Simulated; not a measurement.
Species: Tb4+. Configuration: [Xe] 4f7 (the NIST ground configuration). All-electron calculation, scalar-relativistic Kohn-Sham, LDA (Slater exchange, VWN5 correlation), spin-polarised, spherical densities, finite nucleus; open shells are filled with parallel spins first (spin-orbit coupling, left out, can overturn this in heavy ions); Fermi nuclear charge, rms radius 5.06 fm. Program: a radial shooting solver on a logarithmic mesh with Libxc functionals.

X-ray form factor f0, the Fourier transform of the density (f0(0) = 61):

| sin(theta)/lambda (1/angstrom) | f0 (electrons) |
|---|---|
| 0.05 | 60.427 |
| 0.1 | 58.791 |
| 0.15 | 56.319 |
| 0.2 | 53.315 |
| 0.25 | 50.080 |
| 0.3 | 46.856 |
| 0.4 | 40.996 |
| 0.5 | 36.153 |
| 0.6 | 32.157 |
| 0.8 | 25.887 |
| 1 | 21.398 |
| 1.25 | 17.766 |
| 1.5 | 15.424 |
| 2 | 11.846 |

Time and hardware: the calculation behind this took 0.24 s of wall time on one thread (processor not recorded).
